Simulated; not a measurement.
Consider the substitution at a C–B bond: `OB([SiH3])CI` + `O[SiH3]` → `[SiH3]OCI` + `OB[SiH3]`.

Isolated molecules relaxed with PBE0-D4/def2-TZVP; ΔE leaves out vibrations. CBS: MP2 limit from def2 TZ/QZ plus the TZ coupled-cluster correction, frozen cores. DFT in def2-TZVPP. def2 core potentials past Kr. For I outer-core shells are correlated without core-valence functions, which leaves a few kJ/mol of doubt a bond. Each species was taken in one conformer, which may not be the lowest.

(1) Is it downhill or uphill in electronic energy at CCSD(T)/CBS, and by how much? (Best estimate.)

(2) What do these levels give: r2SCAN-D4, PBE0-D4, ωB97X-V, ωB97M-V, B2PLYP, PBE, MP2/def2-TZVPP, SCS-MP2/def2-TZVPP, CCSD/def2-TZVPP, CCSD(T)/def2-TZVPP, HF/def2-QZVPP, CCSD/CBS(def2)? (Best estimate.)

Largest T1 diagnostic among the species: 0.014.

Results:

(1) The program gave: Uphill: ΔE = +109.0 kJ/mol.

(2) The program gave: r2SCAN-D4 102.1, PBE0-D4 104.5, ωB97X-V 98.6, ωB97M-V 104.2, B2PLYP 98.7, PBE 96.5, MP2/def2-TZVPP 114.5, SCS-MP2/def2-TZVPP 106.2, CCSD/def2-TZVPP 105.8, CCSD(T)/def2-TZVPP 106.8, HF/def2-QZVPP 90.1, CCSD/CBS(def2) 107.9 kJ/mol.

From PBE to PBE0 (25 % exact exchange), in def2-TZVPP and without D4, ΔE moves by +5.4 kJ/mol. In def2-TZVPP, CCSD(T) changes the Hartree–Fock value by +16.4 kJ/mol (the triples alone add +1.0 kJ/mol) and MP2 changes it by +24.1 kJ/mol.

Wall times of runs on species here (6 to 11 atoms): PBE0-D4/def2-TZVPP single point (4 runs), 1 to 3.8 s each; wB97X-V/def2-TZVPP single point (4 runs), 3 to 11 s each; MP2/def2-QZVPP single point (4 runs), 4.3 to 28 s each; CCSD(T)/def2-TZVPP single point (4 runs), 5.5 s to 5.7 min each. They ran on 2 to 4 threads of Arm Neoverse V1 (where recorded). Some hosts were shared, so the times are rough. The program was a development build.
